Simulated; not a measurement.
All-electron atom: the silicon ion Si2+ in [He] 2s2 2p5.5 3s2 4f0.5 (fractional occupations, a model configuration).

Method: non-relativistic Kohn-Sham, B86b exchange with PBE correlation, spin-polarised, spherical densities, point nucleus; open shells are filled with parallel spins first; computed with a radial shooting solver on a logarithmic mesh with Libxc functionals.

Energy parts (hartree):
| part | energy |
|---|---|
| total | -286.27188 |
| kinetic | 285.90052 |
| electron-nucleus | -668.26914 |
| Hartree | 115.75996 |
| exchange-correlation | -19.66322 |

Orbitals (lengths in bohr, moments of r in powers of bohr):
| orbital | occ. | eigenvalue (hartree) | <1/r> | <r> |
|---|---|---|---|---|
| 1s up | 1 | -67.04143 | 13.57 | 0.1116 |
| 1s down | 1 | -67.01315 | 13.58 | 0.1116 |
| 2s up | 1 | -6.44590 | 2.611 | 0.5604 |
| 2s down | 1 | -6.39126 | 2.604 | 0.5618 |
| 2p up | 3 | -4.88111 | 2.511 | 0.5231 |
| 2p down | 2.5 | -4.82099 | 2.503 | 0.5252 |
| 3s up | 1 | -1.23877 | 0.7462 | 1.837 |
| 3s down | 1 | -1.23172 | 0.7450 | 1.839 |
| 4f up | 0.5 | -0.20843 | 0.1771 | 6.376 |

The highest occupied level is 4f up at -5.672 eV. Virial ratio -V/T = 2.00130. The electron density at the nucleus is 1779 e/bohr^3. Spin moment in Bohr magnetons: 1. Summed over all electrons, <r^2> = 32.98 bohr^2, which gives a Langevin (diamagnetic) susceptibility term of -26.1 x 10^-6 cm^3/mol.

The run behind this took 0.12 s of wall time on one thread (processor not recorded).
